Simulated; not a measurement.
Reactions of CH6BP (`CBP`).

Calculated with an electronic-structure code (gas phase, PBE0-D4/def2-TZVP geometries, no zero-point term in ΔE). CCSD(T)/CBS is the MP2 limit (def2-TZVPP, def2-QZVPP) plus CCSD(T) − MP2 in def2-TZVPP, frozen cores. This one scheme is used for every species. Elements past krypton have def2 core potentials. For Ge, In outer-core shells are correlated without core-valence functions, which leaves a few kJ/mol of doubt a bond. Scalar relativity is left out up to krypton. One conformer a species, not always the lowest.

Question: Order these by ΔE at CCSD(T)/CBS, lowest first. (An estimate is asked.)
A. `CBP` + `CNC` → `CN(C)P` + `BC`
B. `CBP` + `F[SiH2]N[SiH3]` → `CBN[SiH3]` + `F[SiH2]P`
C. `CBP` + `C[S][GeH2][CH3]` → `C[BH][GeH2][CH3]` + `CSP`
D. `CBP` + `NCSP` → `PBSP` + `CCN`
E. `CBP` + `BB(O)S` → `PBS` + `BB(C)O`
F. `CBP` + `[SiH3]NP` → `PP` + `CBN[SiH3]`
G. `CBP` + `C#C[SiH](F)Cl` → `C#CBP` + `C[SiH](F)Cl`
H. `CBP` + `C[NH][InH][CH3]` → `[CH3][InH][PH2]` + `CBNC`

Answer: H (-155.7 kJ/mol), F (-124.6 kJ/mol), D (-74.3 kJ/mol), B (-42.5 kJ/mol), G (-23.0 kJ/mol), E (-14.1 kJ/mol), A (+47.4 kJ/mol), C (+80.3 kJ/mol).

Largest T1 diagnostic: 0.017, for `C#CBP`.

Wall-clock times of runs on species here: PBE0-D4/def2-TZVP vibrational analysis (23 runs), 17 s to 3.3 min each. They ran on 2 to 4 threads of various AMD EPYC, Arm Neoverse and Intel Xeon processors (where recorded), plus one NVIDIA H100 GPU for one of the runs. Some shared hosts and GPUs; development build.
